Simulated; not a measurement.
`CC(C)(C)C[SiH3]` + `NN` → `CC(C)(C)NN` + `C[SiH3]`  (substitution at a C–C bond)

Computed with an electronic-structure code on PBE0-D4/def2-TZVP structures; ΔE is electronic, products minus reactants. CCSD(T)/CBS is the MP2 limit (def2-TZVPP, def2-QZVPP) plus CCSD(T) − MP2 in def2-TZVPP, frozen cores. This one scheme is used for every species. Functionals use def2-TZVPP. B3LYP here is the variant with VWN-RPA as its local correlation; programs differ in this. HSE06 is defined as in plane-wave codes. One conformer a species, not always the lowest.

```json
{"level": "PBE0-D4", "ΔE (kJ/mol)": "-6.6", "difference from CCSD(T)/CBS": "-0.9"}
{"level": "B3LYP-D4", "ΔE (kJ/mol)": "-8.2", "difference from CCSD(T)/CBS": "-2.5"}
{"level": "HSE06-D4", "ΔE (kJ/mol)": "-6.7", "difference from CCSD(T)/CBS": "-1.0"}
{"level": "CAM-B3LYP-D4", "ΔE (kJ/mol)": "-11.2", "difference from CCSD(T)/CBS": "-5.5"}
{"level": "ωB97X-V", "ΔE (kJ/mol)": "-9.7", "difference from CCSD(T)/CBS": "-4.0"}
{"level": "ωB97M-V", "ΔE (kJ/mol)": "-8.5", "difference from CCSD(T)/CBS": "-2.8"}
{"level": "MP2/def2-SVP", "ΔE (kJ/mol)": "-14.7", "difference from CCSD(T)/CBS": "-9.0"}
{"level": "HF/def2-QZVPP", "ΔE (kJ/mol)": "-14.8", "difference from CCSD(T)/CBS": "-9.1"}
{"level": "HF/CBS(def2)", "ΔE (kJ/mol)": "-14.7", "difference from CCSD(T)/CBS": "-9.0"}
{"level": "CCSD/CBS(def2)", "ΔE (kJ/mol)": "-6.0", "difference from CCSD(T)/CBS": "-0.3"}
{"level": "CCSD(T)/CBS", "ΔE (kJ/mol)": "-5.7", "difference from CCSD(T)/CBS": "0"}
```

Largest T1 diagnostic among the species: 0.010.

In def2-TZVPP, CCSD(T) changes the Hartree–Fock value by +7.7 kJ/mol (the triples alone add +0.3 kJ/mol) and MP2 changes it by +9.7 kJ/mol. At CCSD(T), def2-SVP lies −10.6 kJ/mol from the extrapolated value and def2-TZVPP −1.6 kJ/mol.

CCSD(T)/CBS has its own doubt, a few kJ/mol and more with outer-core shells, so smaller differences from it don't rank the levels.

Wall-clock times of runs on species here (6 to 20 atoms): PBE0-D4/def2-TZVPP single point (4 runs), 0.7 to 4.3 s each on 2 to 4 threads, plus one NVIDIA H100 GPU for one of the runs; CCSD(T)/def2-QZVPP single point, 3.7 min on 2 threads. They ran on AMD EPYC 7R13 or Arm Neoverse V2 (where recorded). Some hosts and some GPUs were shared, so the times are rough. The program was a development build.
